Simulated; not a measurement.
Reactions of `C[O][Ge][S]C`.

Program: an electronic-structure code. Geometries: PBE0-D4/def2-TZVP. ΔE: electronic, gas phase. CCSD(T)/CBS adds triple-zeta CCSD(T) − MP2 to the extrapolated MP2 energy (def2 sets, frozen cores). This one scheme is used for every species. DFT in def2-TZVPP. Triplets are unrestricted, without spin–orbit coupling. For Ge outer-core shells are correlated without core-valence functions, which leaves a few kJ/mol of doubt a bond. Scalar relativity is left out up to krypton. One conformer a species, not always the lowest.

| reaction | PBE0-D4 (eV) | ωB97M-V (eV) | HF/CBS(def2) (eV) | CCSD(T)/CBS(def2) (eV) |
| --- | --- | --- | --- | --- |
| `C[O][Ge][S]C` + CH₃OH → `C[O][Ge][O]C` + CH₃SH | 0.12 | -0.02 | -0.11 | 0.03 |
| `C[O][Ge][S]C` + `[F][Al]([F])[O][SiH3]` → `C[S][Ge][F]` + `C[O][Al]([F])[O][SiH3]` | 0.16 | 0.14 | 0.11 | 0.25 |
| `C[O][Ge][S]C` + H–F → `C[S][Ge][F]` + CH₃OH | -0.31 | -0.36 | -0.47 | -0.24 |
| `C[O][Ge][S]C` → `[CH2]` (triplet) + `C[O][Ge][SH]` | 4.39 | 4.41 | 2.85 | 4.41 |
| `C[O][Ge][S]C` + `CC=C(C)C` → `CCC=C(C)C` + `C[O][Ge][SH]` | -0.08 | -0.11 | -0.14 | -0.10 |
| `C[O][Ge][S]C` + H₂S → `C[S][Ge][SH]` + CH₃OH | -0.27 | -0.15 | -0.16 | -0.19 |
| `C[O][Ge][S]C` → `C[S][GeH]` + `C=O` | 1.98 | 1.91 | 1.56 | 1.91 |
| `C[O][Ge][S]C` + H₂S → `C[O][Ge][SH]` + CH₃SH | 0.03 | 0.01 | -0.04 | 0.04 |
| `C[O][Ge][S]C` + HCl → `C[S][Ge][Cl]` + CH₃OH | -0.50 | -0.43 | -0.50 | -0.42 |
| `C[O][Ge][S]C` + H₂ → `C[O][GeH]` + CH₃SH | 0.99 | 0.91 | 0.58 | 0.98 |

Largest T1 diagnostic: 0.016, for `C[O][GeH]`.

Wall times of runs on species here (2 to 18 atoms): PBE0-D4/def2-TZVPP single point (20 runs), 0.05 to 6 s each on 2 to 4 threads, plus one NVIDIA H100 GPU for 2 of the runs; PBE0-D4/def2-TZVP vibrational analysis (17 runs), 0.15 s to 3.7 min each on 2 to 4 threads. They ran on various AMD EPYC, Arm Neoverse and Intel Xeon processors (where recorded). Some hosts and some GPUs were shared, so the times are rough. The program was a development build.
